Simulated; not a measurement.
Values are calculated unless marked as measured or tabulated.
All-electron atom: Rn3+ in [Hg] 6p2.75 7s0.25 (fractional occupations, a model configuration). Level of theory: Dirac Kohn-Sham, LDA (Slater exchange, Perdew-Wang correlation), spin-unpolarised, spherical densities, point nucleus; open shells are shared between the two j in proportion to 2j + 1 (a radial shooting solver on a logarithmic mesh with Libxc functionals).

Normalised radial functions P(r) = r R(r) (large component), r in bohr:

r,5p3/2,5d3/2,6p1/2
0.002056,0.0082,0.0002,0.0133
0.002831,0.0145,0.0004,0.0188
0.003867,0.0251,0.0009,0.0265
0.005283,0.0426,0.0019,0.0375
0.007218,0.0707,0.0040,0.0530
0.00994,0.1147,0.0087,0.0745
0.01358,0.1753,0.0182,0.1002
0.01855,0.2504,0.0373,0.1268
0.02555,0.3242,0.0748,0.1441
0.0349,0.3519,0.1383,0.1324
0.04768,0.2731,0.2338,0.0711
0.06566,0.0330,0.3479,-0.0477
0.08971,-0.2984,0.4128,-0.1697
0.1226,-0.4910,0.3240,-0.1895
0.1674,-0.2563,0.0080,-0.0240
0.2306,0.3680,-0.4261,0.2279
0.315,0.7119,-0.5900,0.2517
0.4303,0.2176,-0.2078,-0.0743
0.5926,-0.7802,0.5502,-0.4166
0.8096,-1.2636,1.0705,-0.2837
1.106,-0.9549,1.0289,0.2788
1.523,-0.3952,0.6117,0.7684
2.081,-0.0910,0.2341,0.7864
2.843,-0.0101,0.0528,0.4643
3.884,-0.0004,0.0060,0.1554
5.348,0.0000,0.0002,0.0245
7.307,0.0000,0.0000,0.0016
9.982,0.0000,0.0000,0.0000

5p3/2: eigenvalue -151.42 eV, 3 radial nodes at r = 0.0679, 0.193, 0.463 bohr, <r> = 0.894 bohr, 90 % of the charge inside 1.28 bohr. 5d3/2: eigenvalue -81.042 eV, 2 radial nodes at r = 0.168, 0.473 bohr, <r> = 1.05 bohr, 90 % of the charge inside 1.55 bohr. 6p1/2: eigenvalue -39.277 eV, 4 radial nodes at r = 0.0585, 0.173, 0.407, 0.961 bohr, <r> = 2.00 bohr, 90 % of the charge inside 2.87 bohr.

Timing: the run behind this took 0.22 s of wall time on one thread (processor not recorded).
